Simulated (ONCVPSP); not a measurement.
# plutonium (Pu): variants of one ONCV potential

Base potential:

ONCVPSP 4.0.1 input, shortened (lines: element, Z, core and valence counts, functional; n l f; lmax; l rc ep ncon nbas qcut; lloc lpopt rc5 dvloc0; l nproj debl; icmod fcfact rcfact), Wu-Cohen, fully relativistic:

```
  Pu 94.00   13    5  -118130      upf
    1    0    2.00
    2    0    2.00
    2    1    6.00
    3    0    2.00
    3    1    6.00
    3    2   10.00
    4    0    2.00
    4    1    6.00
    4    2   10.00
    4    3   14.00
    5    0    2.00
    5    1    6.00
    5    2   10.00
    5    3    6.00
    6    0    2.00
    6    1    6.00
    7    0    1.50
    7    1    0.50
    3
    0    2.75    0.00    3    7    3.50
    1    3.35    0.00    4    7    3.60
    2    3.25    0.27    4    8    3.50
    3    1.75    0.00    4    8    9.90
    4    5    1.60    0.00
    0    2    3.20
    1    2    2.10
    2    2    4.00
    3    3    3.60
    0    0.00    0.00
```

Open shells are filled in proportion to 2j + 1.

In the d channel the program set the typed energies aside and used 0.050, 4.050 Ha (j = l + 1/2; the other j can differ).

Cutoffs, loose and tight: the cutoffs (Ha) at which the residual kinetic energy of the hardest occupied pseudo-wave falls to 1 and 0.1 mHa per electron. They do not see the model core or the augmentation charge, which bear on the density cutoff. Test errors are all-electron minus pseudo excitation energies from the reference, over the configurations 5f6 6s2 6p6 7s2 7p0; 5f6 6s2 6p6 7s1 7p0; 5f6 6s2 6p6 7s0 7p0; 5f6 6s2 6p6 7s1.5 7p0. A dash means not determined; rows that change the core or the reference have their own tests.

1 further variants are left out, since the program set their typed debl aside.

```tsv
change	outcome	cutoff, loose	cutoff, tight	bound ghosts	GHOST(+) flags above zero	largest test error (meV)
base	generated, projector energies reset by the program	38 Ha	43 Ha	none	s, p3/2, p1/2, d3/2	+3.6
p: qcut 4.1	generated, projector energies reset by the program	38 Ha	43 Ha	none	s, p3/2, p1/2, d3/2	+3.7
p: rc 2.9	generated, projector energies reset by the program	38 Ha	43 Ha	none	s, d3/2	+3.9
d: rc 2.94	generated, projector energies reset by the program	38 Ha	43 Ha	none	s, p3/2, p1/2	+3.6
d: qcut 2.6	generated, projector energies reset by the program	38 Ha	43 Ha	none	s, p3/2, d5/2, p1/2, d3/2	+3.6
f: nproj 1	generated, projector energies reset by the program	38 Ha	43 Ha	none	s, p3/2, p1/2, d3/2	+3.6
functional PBE	generated, projector energies reset by the program	38 Ha	43 Ha	none	s, p3/2, p1/2, d3/2	+4.3
```

Time and hardware: 7 timed runs behind this needed 9.7 to 12 s of wall time each (median 12 s), on one thread (processor not recorded).
